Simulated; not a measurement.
Basis sets compared for cis-Cr(acnac)2 (C10H16CrN2O2). Charge 0, multiplicity 5. Geometry PBE-D4/def2-SVP. The program on 2 threads of AMD EPYC 7R13 on a shared host and a share (18 GiB) of an NVIDIA H100 80GB HBM3; times are rough, and most runs start from earlier orbitals.

Cartesian coordinates in Å:
```
C -2.475 -1.575 0.651
C -3.169 -2.522 1.603
C -3.143 -1.123 -0.504
C -2.582 -0.236 -1.458
C -3.419 0.164 -2.655
C 2.505 0.062 1.659
C 3.229 -0.428 2.893
C 3.144 0.952 0.773
C 2.556 1.465 -0.411
C 3.366 2.411 -1.271
Cr 0.001 -0.053 0.081
N -1.350 0.264 -1.353
N 1.321 1.151 -0.806
O -1.278 -1.242 0.984
O 1.312 -0.393 1.506
H -4.195 -2.781 1.284
H -2.571 -3.452 1.700
H -3.205 -2.068 2.615
H -4.166 -1.480 -0.681
H -4.416 -0.311 -2.646
H -2.908 -0.120 -3.599
H -3.561 1.266 -2.679
H -1.125 0.886 -2.141
H 4.242 0.002 2.998
H 2.630 -0.181 3.794
H 3.304 -1.535 2.861
H 4.168 1.271 1.012
H 4.361 2.624 -0.838
H 2.831 3.376 -1.400
H 3.516 1.983 -2.285
H 1.074 1.623 -1.687
```

Single mean-field runs in def2-TZVP are fitted with def2-universal-jkfit. Another isomer (quintet) lies 0.13 eV lower at PBE0-D4/def2-TZVP; other spin states weren't run for this one.

Binding counts from free atoms (C triplet, Cr septet, N quartet, O triplet, H doublet) in the same basis, without a counterpoise term.

| level | functions | energy (Eh) | HOMO (eV) | LUMO (eV) | binding per atom (eV) | wall time |
| --- | --- | --- | --- | --- | --- | --- |
| PBE-D4/def2-SVP | 307 | -1693.6686 | -3.36 | -2.13 | 4.71 | 5.5 s |
| PBE0-D4/def2-SVP | 307 | -1693.7317 | -4.96 | -1.08 | 4.59 | 3.9 s |

Question: Estimate the rows for PBE-D4/def2-TZVP (with forces), PBE0-D4/def2-TZVP.

Answer: 
```csv
level,functions,energy (Eh),HOMO (eV),LUMO (eV),binding per atom (eV),wall time
PBE-D4/def2-TZVP (with forces),575,-1694.5294,-3.47,-2.36,4.65,6 s
PBE0-D4/def2-TZVP,575,-1694.5798,-5.02,-1.29,4.53,3.6 s
```
